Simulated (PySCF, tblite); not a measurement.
Compound: C5H9BBrF.
SMILES: `FB1CCC[C@@H](Br)C1`

Jobs on this species (17 atoms, 88 electrons) with PySCF (density fitting) and tblite. Hardware of each: one thread of an Arm Neoverse N1, on a shared host. The host was shared with other jobs, so the times are rough.

| level and settings | work | basis functions | SCF cycles | wall time |
| --- | --- | --- | --- | --- |
| GFN2-xTB | L-BFGS relaxation | – | – | – |
| PBE0/pcSseg-1 | shieldings, ring-centre shieldings, charges and field gradients | 205 | 12 | 75 s |
| GFN2-xTB | Hessian by finite differences | – | – | – |

Question: Fill in the missing figures.

Answer: 

Species: C7H12F2.
SMILES: `CCC1C[C@@H](F)[C@H](F)C1`

Jobs on this species (21 atoms, 72 electrons) with PySCF (density fitting) and tblite. Hardware of each: Arm Neoverse N1, one thread (shared host). Times come from a shared host and carry two figures at best.

```tsv
level and settings	work	basis functions	SCF cycles	wall time
GFN2-xTB	L-BFGS relaxation	–	–	–
GFN2-xTB	Hessian by finite differences	–	–	–
PBE0/pcSseg-1	shieldings, ring-centre shieldings, charges and field gradients	213	13	78 s
```

Fill in the missing figures.

Species: C6H9BP (doublet state).
SMILES: `C=[C]B(P)C1=CCC1`

Jobs on this species (17 atoms, 65 electrons) with PySCF (density fitting) and tblite. Hardware of each: one thread of an Arm Neoverse V2, no GPU, shared host. The host was shared with other jobs, so the times are rough.

```csv
level and settings,work,basis functions,SCF cycles,wall time
GFN2-xTB,Hessian by finite differences,–,–,–
"UKS B3LYP, pcH-1 on B C H P, non-relativistic, mean-field spin-orbit, GIAO","unrestricted SCF, g, hyperfine, density and orbital grids written",300,?,?
GFN2-xTB,L-BFGS relaxation,–,–,–
```

Fill in the missing figures.

- UKS B3LYP, pcH-1 on B C H P, non-relativistic, mean-field spin-orbit, GIAO; unrestricted SCF, g, hyperfine, density and orbital grids written: 2.1 min, 15 SCF cycles
